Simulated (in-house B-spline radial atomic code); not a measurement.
# B3LYP (VWN-RPA) excitations of Rf2+

Method: B3LYP (VWN-RPA). Computed with an all-electron radial atomic-structure program (B-spline basis): linear response of the closed shell [Rn] 5f14 7s2 with the functional's adiabatic kernel; scalar-relativistic (spin-free one-electron X2C), finite nucleus, no spin-orbit coupling, no double excitations, S, P, D and F terms only; shells from n = 5 respond. Only terms of natural parity with L up to 3 were computed.

Spin-orbit coupling is strong here, so these LS terms don't match observed levels.

Command:
```bash
python run_td.py task.json out
```
Settings (radii: box in bohr, nucleus in fm):
```
Z                        104
electrons                102
configuration            [Rn] 5f14 7s2
hamiltonian              x2c
method                   b3lyp
box_radius               29.48
rms_radius               5.95324
intervals                72
```

Time taken, with all properties: 3.2 s on 1 thread of Intel(R) Xeon(R) Platinum 8559C (Emerald Rapids), with other jobs on the host.

The lowest states, in the order of their Tamm-Dancoff energies; the method's threshold (minus the highest occupied level) is 20.954 eV. Labels give the largest channel, * marks a mixed state, and oscillator strengths are full-response dipole values. Semilocal kernels can invert the small singlet-triplet splittings of Rydberg terms. Energies in eV:

```json
{"state": "7s → 6d 3D", "full response": "1.210", "Tamm-Dancoff": "1.372", "oscillator strength": "-"}
{"state": "7s → 6d 1D", "full response": "2.458", "Tamm-Dancoff": "2.553", "oscillator strength": "-"}
{"state": "7s → 7p 3P", "full response": "6.677", "Tamm-Dancoff": "6.717", "oscillator strength": "-"}
{"state": "7s → 7p 1P", "full response": "8.276", "Tamm-Dancoff": "8.451", "oscillator strength": "2.22"}
{"state": "7s → 8s 3S", "full response": "?", "Tamm-Dancoff": "?", "oscillator strength": "-"}
{"state": "7s → 8s 1S", "full response": "?", "Tamm-Dancoff": "?", "oscillator strength": "-"}
{"state": "7s → 7d 1D", "full response": "13.636", "Tamm-Dancoff": "13.638", "oscillator strength": "-"}
{"state": "7s → 7d 3D", "full response": "13.690", "Tamm-Dancoff": "13.693", "oscillator strength": "-"}
{"state": "7s → 8p 3P", "full response": "14.753", "Tamm-Dancoff": "14.757", "oscillator strength": "-"}
{"state": "7s → 8p 1P", "full response": "14.867", "Tamm-Dancoff": "14.888", "oscillator strength": "0.0283"}
{"state": "7s → 6f 3F", "full response": "14.992", "Tamm-Dancoff": "15.001", "oscillator strength": "-"}
{"state": "7s → 6f 1F", "full response": "15.056", "Tamm-Dancoff": "15.060", "oscillator strength": "-"}
{"state": "7s → 9s 3S", "full response": "16.469", "Tamm-Dancoff": "16.469", "oscillator strength": "-"}
{"state": "7s → 9s 1S", "full response": "16.574", "Tamm-Dancoff": "16.581", "oscillator strength": "-"}
```

(1) Where does 7s → 8s 3S lie?

(2) Where does 7s → 8s 1S lie?

(3) How large is the singlet-triplet splitting of 7s → 6d (D terms) in Tamm-Dancoff?

(4) What polarisabilities and dispersion coefficient does the method give?

Results:

(1) At 12.392 eV in full response, 12.394 eV in Tamm-Dancoff.

(2) At 12.728 eV in full response, 12.747 eV in Tamm-Dancoff.

(3) 1.18 eV, from the unrounded values.

(4) Dipole 28.88 bohr³, quadrupole 420.3 bohr⁵, C6 250.8 hartree·bohr⁶ for two such species.
